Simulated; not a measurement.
A set of 12 reactions (ligand exchange), with CCSD(T)/CBS values in kJ/mol:

| reaction | ΔE |
| --- | --- |
| `BN1[SiH2]C1F` + `N=CCl` → `B/N=C\Cl` + `FC1N[SiH2]1` | 15.6 |
| `NC(F)[SiH2]O` + `O[Si](O)(O)S` → `O[SiH2]S[Si](O)(O)O` + `NCF` | -106.4 |
| `[GeH3][SiH2][GeH2][GeH3]` + `N[SiH2][SiH3]` → `[SiH3][SiH2][NH][GeH3]` + `[GeH3][SiH2][GeH3]` | 29.5 |
| `FCC[SiH2]Cl` + `[SiH3]S` → `[SiH3]S[SiH2]Cl` + `CCF` | -72.2 |
| `[SiH3][O][GeH2][SiH3]` + H–F → `[F][GeH2][SiH3]` + `O[SiH3]` | -11.0 |
| `B[SiH2]BO` + `[OH][AlH][OH]` → `B[O][AlH][OH]` + `OB[SiH3]` | -157.9 |
| `OB[SiH3]` + `N[SiH3]` → `[SiH3]N[SiH3]` + `BO` | -78.7 |
| `[OH][Ge]([GeH3])([GeH3])[GeH3]` + `O[SiH](F)S` → `O[SiH](F)[S][GeH3]` + `[OH][GeH]([GeH3])[GeH3]` | -9.5 |
| `B[SiH](F)[SeH]` + `FC([SiH3])S` → `BSC(F)[SiH3]` + `F[SiH2][SeH]` | -103.8 |
| `F[SiH]([AlH2])[AlH][Cl]` + `CCN` → `CC[NH][AlH2]` + `F[SiH2][AlH][Cl]` | -78.3 |
| `N[CH](F)[AlH][OH]` + CH₃SH → `C[S][AlH][OH]` + `NCF` | -141.9 |
| `[F][GeH2][O][GeH3]` + `CBS` → `CB[S][GeH3]` + `[OH][GeH2][F]` | -8.7 |

Isolated molecules relaxed with PBE0-D4/def2-TZVP; ΔE leaves out vibrations. CBS: MP2 limit from def2 TZ/QZ plus the TZ coupled-cluster correction, frozen cores. This one scheme is used for every species. Functionals use def2-TZVPP. B3LYP here is the variant with VWN-RPA as its local correlation; programs differ in this. For Ge, Se outer-core shells are correlated without core-valence functions, which leaves a few kJ/mol of doubt a bond. Scalar relativity is left out up to krypton. Each species was taken in one conformer, which may not be the lowest. Close contacts that the SMILES don't draw, and that count in the energies: Se···B 2.25 Å in `B[SiH](F)[SeH]`; Cl···Al 2.51 Å in `F[SiH]([AlH2])[AlH][Cl]`.

(1) Give the mean, mean absolute and largest difference (level minus CCSD(T)/CBS, kJ/mol) for: PBE-D4, B3LYP-D4, ωB97X-V, ωB97M-V, B2PLYP, r2SCAN, PBE0, HF/def2-TZVPP, SCS-MP2/def2-TZVPP, CCSD/def2-TZVPP, CCSD(T)/def2-TZVPP, MP2/def2-QZVPP, MP2/CBS(def2), CCSD/CBS(def2). (An estimate is asked.)

The largest T1 diagnostic in the set is 0.016, for `B[SiH2]BO` (customary mark 0.02).

CCSD(T)/CBS is a level of theory with its own doubt, and the functionals carry their triple-zeta basis error, so these figures describe this set and don't rank the functionals.

## Answers

(1) Computed: 
```json
{"level": "PBE-D4", "mean": "5.5", "mean absolute": "12.4", "largest": "27.8"}
{"level": "B3LYP-D4", "mean": "-1.3", "mean absolute": "3.6", "largest": "-10.8"}
{"level": "ωB97X-V", "mean": "-0.3", "mean absolute": "3.7", "largest": "-10.9"}
{"level": "ωB97M-V", "mean": "-0.5", "mean absolute": "3.4", "largest": "-9.9"}
{"level": "B2PLYP", "mean": "-2.7", "mean absolute": "4.9", "largest": "-11.0"}
{"level": "r2SCAN", "mean": "0.0", "mean absolute": "5.8", "largest": "-14.8"}
{"level": "PBE0", "mean": "2.5", "mean absolute": "7.9", "largest": "18.1"}
{"level": "HF/def2-TZVPP", "mean": "-11.2", "mean absolute": "17.5", "largest": "-47.1"}
{"level": "SCS-MP2/def2-TZVPP", "mean": "-3.9", "mean absolute": "5.8", "largest": "-16.0"}
{"level": "CCSD/def2-TZVPP", "mean": "-0.4", "mean absolute": "3.7", "largest": "-7.5"}
{"level": "CCSD(T)/def2-TZVPP", "mean": "0.5", "mean absolute": "2.0", "largest": "4.4"}
{"level": "MP2/def2-QZVPP", "mean": "-3.6", "mean absolute": "4.0", "largest": "-9.1"}
{"level": "MP2/CBS(def2)", "mean": "-3.6", "mean absolute": "4.2", "largest": "-8.8"}
{"level": "CCSD/CBS(def2)", "mean": "-0.9", "mean absolute": "2.2", "largest": "-5.9"}
```

Wall-clock times of runs on species here (2 to 15 atoms): PBE-D4/def2-TZVPP single point (46 runs), 0.2 to 15 s each on 2 to 4 threads, plus one NVIDIA H100 GPU for 3 of the runs; B3LYP-D4/def2-TZVPP single point (46 runs), 0.25 to 30 s each on 2 to 4 threads, plus one NVIDIA H100 GPU for 3 of the runs; wB97X-V/def2-TZVPP single point (46 runs), 0.4 to 42 s each on 2 to 4 threads, plus one NVIDIA H100 GPU for 3 of the runs; MP2/def2-QZVPP single point (37 runs), 4 to 47 s each on 2 to 4 threads, plus one NVIDIA H100 GPU for 4 of the runs; PBE0-D4/def2-TZVP relaxation (46 runs), 0.76 to 71 s each on 2 to 4 threads, plus one NVIDIA H100 GPU for 4 of the runs; PBE0-D4/def2-TZVP vibrational analysis (34 runs), 1.2 s to 5.2 min each on 2 to 4 threads, plus one NVIDIA H100 GPU for 2 of the runs. They ran on various AMD EPYC, Arm Neoverse and Intel Xeon processors (where recorded). Some hosts and some GPUs were shared, so the times are rough. The program was a development build.
